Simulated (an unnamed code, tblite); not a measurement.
Cost and result up the ladder for RuCp(CO)2(eta1-allyl) (C₁₀H₁₀O₂Ru) (23 atoms). The state is a singlet with charge 0. Geometry: PBE-D4/def2-SVP.

```xyz
23

Ru    0.322    0.498    0.254
C     0.139    1.892    2.062
C     0.968    0.790    2.430
C     0.173   -0.415    2.347
C    -1.146   -0.039    1.941
C    -1.176    1.379    1.749
H     0.443    2.945    2.032
H     2.020    0.847    2.733
H     0.510   -1.431    2.589
H    -1.986   -0.725    1.776
H    -2.049    1.974    1.455
C     1.852   -0.304   -0.420
O     2.832   -0.810   -0.796
C     0.342    1.770   -1.094
O     0.357    2.617   -1.897
C    -0.866   -0.818   -0.993
C    -0.434   -0.947   -2.404
C     0.176   -2.021   -2.949
H    -1.882   -0.378   -0.925
H    -0.853   -1.801   -0.479
H    -0.622   -0.069   -3.051
H     0.398   -2.920   -2.350
H     0.483   -2.035   -4.007
```

The unnamed code on 2 threads of AMD EPYC 7R13 on a shared host and a share (18 GiB) of an NVIDIA H100 80GB HBM3; xTB runs through tblite. Times are rough, summed over both states, and most runs start from the orbitals of an earlier one. No level here is sound enough to serve as a yardstick. The other state is a doublet.

In the def2 sets Ru takes a core potential; there is no spin–orbit coupling. The xTB rows come from tblite. B3LYP takes the VWN-RPA correlation. Single mean-field runs in def2-TZVP are fitted with def2-universal-jkfit.

Run but left out: BHLYP-D4/def2-TZVP (singlet: restricted singlet, unstable in another Hartree–Fock run and untested here).

Raw xTB energies of ions are shifted by several eV.

| level | functions | wall time | vertical IE (eV) | remarks |
| --- | --- | --- | --- | --- |
| GFN2-xTB | 67 | – | 12.50 | – |
| GFN1-xTB | 77 | – | 13.57 | – |
| B3LYP-D4/def2-TZVP | 472 | 5.6 s | 7.76 | restricted SCF unstable in HF (singlet) |
| PBE-D4/def2-TZVP (with forces) | 472 | 6.1 s | 7.61 | – |
| BLYP-D4/def2-TZVP | 472 | 6.6 s | 7.49 | restricted SCF unstable in HF (singlet) |
| r2SCAN-D4/def2-TZVP | 472 | 7.7 s | 7.61 | restricted SCF unstable in HF (singlet) |
| PBE0-D4/def2-TZVP (with forces) | 472 | 8.9 s | 7.74 | restricted SCF unstable in HF (singlet) |
